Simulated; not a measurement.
Fe, configuration [Ar] 3d4 4s2 5s2 (not the ground configuration). All-electron calculation, non-relativistic Kohn-Sham, LDA (Slater exchange, Perdew-Wang correlation), spin-polarised, spherical densities, point nucleus; open shells are filled with parallel spins first. Program: a radial shooting solver on a logarithmic mesh with Libxc functionals.

Local quantities along the radius. ELF = 1/(1 + alpha^2) is the electron localisation function; alpha = (tau - tau_W)/tau_unif compares the Pauli kinetic energy density with that of the uniform gas (summed over spins).

```
   r/bohr * ELF (the largest magnitude, 1, reaches the edge; | marks zero)
  0.00402 |                                                      *
 0.005405 |                                                      *
 0.007209 |                                                      *
 0.009693 |                                                      *
  0.01303 |                                                      *
  0.01752 |                                                      *
  0.02337 |                                                      *
  0.03142 |                                                     *
  0.04224 |                                                   *
  0.05679 |                                        *
  0.07635 |                    *
   0.1018 |               *
   0.1369 |                             *
   0.1841 |                                           *
   0.2475 |                                           *
   0.3301 |                      *
   0.4438 |         *
   0.5967 |                                  *
   0.8022 |                                           *
     1.07 |                                  *
    1.439 |            *
    1.934 |              *
      2.6 |                        *
    3.468 |*
    4.663 |            *
    6.269 |                                                      *
    8.428 |                                                      *
    11.24 |                                                      *
    15.11 |                                                      *
```

On this mesh the ELF has minima near r = 0.088, 0.44, 1.7, 3.5 bohr, which separate the shells, and maxima near 0.21 (0.83), 0.80 (0.80), 2.2 (0.46).

The run behind this took 0.15 s (wall time) on one thread (processor not recorded).
